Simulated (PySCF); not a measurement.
Ranking problems on computed properties.

Species are written as SMILES; each is one conformer at its optimised geometry, gas phase, non-relativistic unless stated. Electronic properties by PySCF.

The conformers computed, where there is a choice (atom-mapped SMILES and torsion angles):
- `[CH3:1][CH2:2][Si@@H:3]([C:4]#[N:5])[CH2:6][CH:7]([Cl:8])[Cl:9]`: C1–C2–Si3–C4 -175°, C2–Si3–C6–C7 -156°, Si3–C6–C7–Cl8 -57°
- `[CH3:1][C:2](=[O:3])[Si:4]([SiH3:5])([SiH3:6])[C:7]#[N:8]`: C1–C2–Si4–Si5 108°
- `[CH3:1][CH2:2][C@@:3]([F:4])([C:5]#[N:6])[SiH2:7][F:8]`: C1–C2–C3–F4 180°, C2–C3–Si7–F8 33°
- `[CH2:1]=[N:2][CH2:3][O:4][CH2:5][Si@@H:6]([CH3:7])[SiH3:8]`: C1–N2–C3–O4 12°, N2–C3–O4–C5 80°, C3–O4–C5–Si6 -179°, O4–C5–Si6–C7 61°
- `[O:1]=[C:2]([SiH3:3])[CH2:4][S:5][CH2:6][SiH3:7]`: O1–C2–C4–S5 128°, C2–C4–S5–C6 -68°, C4–S5–C6–Si7 171°

The conformers of `C1=C(C2CCCC2)S[SiH2]1`, `O=CO[Si@@H]1C[SiH2][SiH2][SiH2]1` and `C#C[C@@]1([SiH3])CCCSC1` aren't listed.

Question: Rank by smallest rotational constant, highest first (GFN2-xTB).
A. `[C]1(CO1)C` [radical]
B. `[SiH3][Si@@H](COCN=C)C`
C. `C([C@](CC)([SiH2]F)F)#N`
D. `CC[Si@@H](C#N)CC(Cl)Cl`
E. `CC(=O)[Si]([SiH3])([SiH3])C#N`
F. `S(C[SiH3])CC([SiH3])=O`

Answer: A (5.733 GHz), C (1.167 GHz), E (0.892 GHz), F (0.739 GHz), B (0.561 GHz), D (0.473 GHz).

Question: Rank by HOMO–LUMO gap, lowest first (PBE0/pcSseg-1 at GFN2-xTB geometries).
A. `O=CO[Si@@H]1C[SiH2][SiH2][SiH2]1`
B. `C=NCOC[Si@@H](C)[SiH3]`
C. `C1=C(C2CCCC2)S[SiH2]1`
D. `CC[Si@@H](C#N)CC(Cl)Cl`
E. `C#C[C@@]1([SiH3])CCCSC1`

Answer: C (5.72 eV), E (6.68 eV), B (6.88 eV), A (7.10 eV), D (8.15 eV).

Question: Give the two extremes of that set in kcal/mol.

Answer: `C1=C(C2CCCC2)S[SiH2]1`: 132 kcal/mol; `CC[Si@@H](C#N)CC(Cl)Cl`: 188 kcal/mol.

Question: Rank by HOMO energy, highest first (PBE0/pcSseg-1 at GFN2-xTB geometries).
A. `C1=C(C2CCCC2)S[SiH2]1`
B. `C=NCOC[Si@@H](C)[SiH3]`
C. `C#C[C@@]1([SiH3])CCCSC1`
D. `CC[Si@@H](C#N)CC(Cl)Cl`
E. `O=CO[Si@@H]1C[SiH2][SiH2][SiH2]1`

Answer: A (-6.14 eV), C (-6.28 eV), B (-7.18 eV), E (-7.84 eV), D (-8.71 eV).

Question: By how much do the two ends of that ranking differ?

Answer: By 2.57 eV, between `C1=C(C2CCCC2)S[SiH2]1` and `CC[Si@@H](C#N)CC(Cl)Cl`.

Time and hardware: 9 timed runs behind this (inputs of 9 to 21 atoms) took 12 to 95 s of wall time each (median 69 s), on one thread of various Arm Neoverse processors. The hosts were shared with other jobs, which can slow a run.
